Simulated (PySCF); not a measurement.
All of these have the formula C4H8SSi2. Theory: PySCF, TDDFT CAM-B3LYP/def2-SVPD, vertical, gas phase, core orbitals frozen in the response. Geometries: GFN2-xTB; one conformer of each isolated species. Triplets are in the Tamm–Dancoff approximation.

A. `C1=C[SiH2]SC=C[SiH2]1`
B. `[SiH2](C#C)/C=C\S[SiH3]`
C. `C=C[Si@@H](S)C#C[SiH3]`

Lowest singlet levels (six at most, fewer where fewer were computed) with oscillator strengths:

1. 222 nm (f 0.004); 219 nm (f 0.033); 213 nm (f 0.003); 209 nm (f 0.025); 199 nm (f 0.010); 189 nm (f 0.020); T1 4.31 eV
2. 233 nm (f 0.001); 228 nm (f 0.358); 209 nm (f 0.005); 202 nm (f 0.000); 194 nm (f 0.001); 193 nm (f 0.001); T1 3.71 eV
3. 247 nm (f 0.024); 228 nm (f 0.005); 217 nm (f 0.005); 209 nm (f 0.006); 201 nm (f 0.006); 194 nm (f 0.047); T1 3.86 eV

Question: Match each spectrum to its molecule.

Answer: 1 = C, 2 = B, 3 = A.
- A: S1 at 5.01 eV, HOMO→LUMO (74%), HOMO→LUMO+1 (16%); Löwdin shares by element: HOMO sulfur 58%, carbon 23% or more, silicon 8% or more; LUMO carbon 59% (atoms not listed hold the other 41%); HOMO -8.32 and LUMO -0.13 eV.
- B: S1 at 5.32 eV, HOMO→LUMO+1 (78%), HOMO→LUMO+4 (8%); Löwdin shares by element: HOMO sulfur 46%, carbon 38% or more, silicon 6% or more; LUMO carbon 49% or more, silicon 13% or more, sulfur 9% (atoms not listed hold the other 29%); HOMO -7.94 and LUMO 0.31 eV; point group Cs, 1 of its 6 listed states under f = 0.0005.
- C: S1 at 5.59 eV, HOMO-2→LUMO (26%), HOMO-1→LUMO+1 (13%), HOMO-2→LUMO+2 (10%); Löwdin shares by element: HOMO sulfur 73%, hydrogen 6% or more, silicon 6% or more, carbon 4% or more; LUMO carbon 30% or more, silicon 15% or more, sulfur 14% (atoms not listed hold the other 42%); HOMO -8.62 and LUMO 0.08 eV.

Timing: 3 timed runs behind this (TDDFT CAM-B3LYP/def2-SVPD; inputs of 15 atoms) took 91 s to 1.8 min of wall time each, on one thread of Arm Neoverse V1 or Intel Xeon at 2.5 GHz. The hosts were shared, so the times are rough.
